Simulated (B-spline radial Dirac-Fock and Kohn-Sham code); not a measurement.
Auger decay of the 3p3/2 hole in Md³⁺

System: Md³⁺, [Rn] 5f12.

Model: independent-particle radiative and Coulomb Auger rates from relativistic LDA hole-state orbitals, with Dirac-Fock energies. Program: a radial atomic solver. Kinetic energies are configuration averages from the vacuum level; the two-hole energies are estimated from single-hole states.

```
transition  kinetic energy (eV)  width (meV)  share (%)
   M3-M5N6                    –         2990       24.9
   M3-M5N7                    –         3640       30.2
   M3-M4O3                320.1          152        1.3
   M3-M5O1                401.5          355        2.9
   M3-M5O2                487.9          394        3.3
   M3-M5O3                592.9          349        2.9
   M3-M5O5                737.7          184        1.5
   M3-M5O6                881.9          192        1.6
   M3-M5O7                884.6          216        1.8
   M3-N2N3               2228.4          122        1.0
   M3-N3N3               2627.4          145        1.2
   M3-N3N4               2946.0          222        1.8
   M3-N3N5               3020.0          283        2.3
   M3-N3N6                    –          223        1.9
   M3-N3N7                    –          253        2.1
   M3-N6N7                    –          272        2.3
```

A dash stands for an energy that rests on an unreliable hole state.

Coster-Kronig rates are the weakest part of this model and often come out 1.5 to 2.5 times too large. The listed channels hold 83 % of the non-radiative rate. Summed by principal shells, of 12.0 eV in all: MMN 55.1 %, MNN 18.5 %, MMO 18.1 %, MNO 5.4 %, MMP 1.9 %, MNP 0.4 %.

Values without a named source are computed, but for edge energies of neutral atoms, which are taken from tables.
